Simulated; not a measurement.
Results of a calculation; reference values are marked as such.
Problem. Valence configurations of Sg+ (all share [Rn]). Code: a radial shooting solver on a logarithmic mesh with Libxc functionals. Model: Dirac Kohn-Sham, BLYP, spin-unpolarised, spherical densities, finite nucleus; open shells are shared between the two j in proportion to 2j + 1; Fermi nuclear charge, rms radius 5.97 fm (estimated from 0.836 A^(1/3) + 0.57 fm). Order these by energy: 5f11 6d4 7s2 7p2; 5f11 6d3 7s2 7p3; 5f14 6d2 7s1.5 7p1.5; 5f14 7s2 7p3; 5f14 6d3 7s2; 5f14 6d5; 5f14 6d3 7s1 7p1; 5f14 6d2 7s2 7p1; 5f13 6d4 7s2; 5f14 6d1 7s2 7p2.

Solution. From the lowest, in eV above it: 5f14 6d3 7s2 0.000; 5f14 6d2 7s2 7p1 5.283; 5f14 6d5 5.346; 5f14 6d3 7s1 7p1 7.119; 5f14 6d2 7s1.5 7p1.5 9.131; 5f14 6d1 7s2 7p2 11.982; 5f14 7s2 7p3 20.150; 5f13 6d4 7s2 28.563; 5f11 6d4 7s2 7p2 117.95; 5f11 6d3 7s2 7p3 129.72. NIST lists [Rn] 5f14 6d3 7s2 as the ground configuration; this level of theory agrees among the configurations tried. The energies are those of spherical spin-averaged densities, not of single terms.

Timing: 10 timed runs behind this took 0.2 to 0.25 s of wall time each (median 0.21 s), on one thread (processor not recorded).
